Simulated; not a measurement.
`FC[C]1=[C]([SiH3])[AlH]1` + `CN[SiH2]F` → `CN([SiH3])[SiH2]F` + `FC[C]1=[CH][AlH]1`  (ligand exchange at the Si–C bond)

Computed with an electronic-structure code on PBE0-D4/def2-TZVP structures; ΔE is electronic, products minus reactants. CCSD(T)/CBS adds triple-zeta CCSD(T) − MP2 to the extrapolated MP2 energy (def2 sets, frozen cores). Each species was taken in one conformer, which may not be the lowest.

| species | CCSD(T)/CBS(def2) energy (Eh) |
| --- | --- |
| `FC[C]1=[C]([SiH3])[AlH]1` | -748.56898 |
| `CN[SiH2]F` | -485.32263 |
| `CN([SiH3])[SiH2]F` | -775.62200 |
| `FC[C]1=[CH][AlH]1` | -458.28061 |

(1) Work out ΔE.

Largest T1 diagnostic among the species: 0.013.

## Answers

(1) ΔE = (-775.62200) + (-458.28061) − (-748.56898) − (-485.32263) = -0.01100 Eh = -6.9 kcal/mol.

In def2-TZVPP, CCSD(T) changes the Hartree–Fock value by +1.2 kcal/mol (the triples alone add +0.3 kcal/mol) and MP2 changes it by +1.1 kcal/mol. From PBE to PBE0 (25 % exact exchange), in def2-TZVPP and without D4, ΔE moves by −1.0 kcal/mol.

Wall-clock times of runs on species here: PBE0-D4/def2-TZVP vibrational analysis (2 runs), 3.2 to 4.7 min each. They ran on 2 threads of AMD EPYC 7R13 or Intel Xeon at 2.7 GHz. Shared hosts; development build.
